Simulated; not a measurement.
The flerovium ion Fl15+ is in [Hg] 5f14 6p(1/2: 2, 3/2: 3). Calculated with a radial shooting solver on a logarithmic mesh with Libxc functionals: Dirac Kohn-Sham, BLYP, spin-unpolarised, spherical densities, finite nucleus; Fermi nuclear charge, rms radius of each element as measured or else 0.836 A^(1/3) + 0.57 fm. Sub-shells are occupied by j as written (lower j first in brackets). One electron is removed from 6p3/2, 5f7/2, 6p1/2, 5f5/2 in turn, with full relaxation. Which removal costs least, and what does each cost?

Answer. 6p3/2 313.46 eV; 5f7/2 361.83 eV; 5f5/2 369.78 eV; 6p1/2 377.28 eV. The 6p3/2 electron leaves first.

Timing: 5 timed runs behind this took 0.24 s of wall time each, on one thread (processor not recorded).
